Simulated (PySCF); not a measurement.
Species: Cu(AsMe3)Me, C₄H₁₂AsCu (singlet state).
SMILES: `[CH3][Cu]<-[As](C)(C)C`

The closed-shell ground state was solved at several levels (PySCF, density fitting, gas phase). Isolated species at its PBE0-D3(BJ)/def2-SVP geometry, gas phase. The calculation is non-relativistic and has no spin–orbit coupling, an omission that weighs most on arsenic.

```
                                     level  basis functions  HOMO (eV)  LUMO (eV)  gap (eV)  dipole (D)
PBE/pcJ-1 (pcSseg-1 on As, pcSseg-1 on Cu)              314      -4.30      -0.44      3.86        6.02
                       CAM-B3LYP/def2-SVPD              248      -6.77       0.58      7.35        6.79
           B3LYP/pcSseg-1 (pcSseg-2 on Cu)              242      -5.26       0.08      5.34        6.41
            PBE0/pcSseg-1 (pcSseg-2 on Cu)              242      -5.41       0.29      5.70        6.60
```

What might PBE/pcSseg-1 (pcSseg-2 on Cu) (242 basis functions) give for the same quantities?

HOMO -4.37 eV, LUMO -0.53 eV, gap 3.84 eV, dipole 6.04 D.

Over all these levels, which gives the widest orbital gap and which the narrowest?

CAM-B3LYP/def2-SVPD (range-separated hybrid) has the widest, 7.35 eV, and PBE/pcSseg-1 (pcSseg-2 on Cu) (GGA) the narrowest, 3.84 eV. Functional and basis both differ between the two, so the spread mixes both effects.

In the pcSseg-1 (pcSseg-2 on Cu) basis, how does the gap go with the fixed share of exact exchange?

PBE (0 %) 3.84 eV; B3LYP (20 %) 5.34 eV; PBE0 (25 %) 5.70 eV. Each rise in the share widens the gap here.

How far do the dipole and the HOMO energy spread over the levels?

The dipole runs from 6.02 to 6.79 D (mean 6.37 D) and the HOMO from -6.77 to -4.30 eV.

Time and hardware: 5 timed runs behind this (inputs of 18 atoms) needed 59 s to 2.6 min of wall time each (median 85 s), on one thread of Arm Neoverse V1. For example: B3LYP/pcSseg-1 Cu:pcSseg-2 NMR shielding, 59 s; PBE0/pcSseg-1 Cu:pcSseg-2 NMR shielding, 84 s; PBE/pcSseg-1 Cu:pcSseg-2 NMR shielding, 85 s; TDDFT CAM-B3LYP/def2-SVPD, 2.6 min. This isn't a like-for-like benchmark. The hosts were shared with other jobs.
